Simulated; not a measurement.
Exchange energies: the exact (Fock) value of the Kohn-Sham orbitals and density-functional approximations, as 100 (|E| - |E exact|)/|E exact|, negative where the magnitude is too small. Species: No [Rn] 5f14 7s2; Cs4+ [Kr] 4d10 5s2 5p3. All-electron calculation, non-relativistic Kohn-Sham, r2SCAN, spin-polarised, spherical densities, point nucleus; meta-GGA in the generalised Kohn-Sham scheme. Program: a radial shooting solver on a logarithmic mesh with Libxc functionals. Every spin shell is full or empty, so the densities are truly spherical. Functionals are evaluated on that one density, not self-consistently.

functional,No,Cs4+
exact (hartree),-511.803,-182.930
LDA,-3.37,-4.72
B88,+0.08,+0.01
PBE,-0.30,-0.44
PBEsol,-1.59,-2.22
revPBE,-0.23,-0.31
RPBE,-0.20,-0.26
PW91,+0.07,-0.03
PW86,-0.43,-0.25
OPTX,+2.21,+1.31
WC,-0.53,-0.85
AM05,-3.21,-4.40
G96,+0.51,+0.34
APBE,+0.23,+0.27
r2SCAN,-0.21,-0.13
TASK,-1.64,-2.20

Timing: of two timed runs behind this, the shorter took 0.3 s of wall time and the longer 0.52 s, on one thread (processor not recorded).
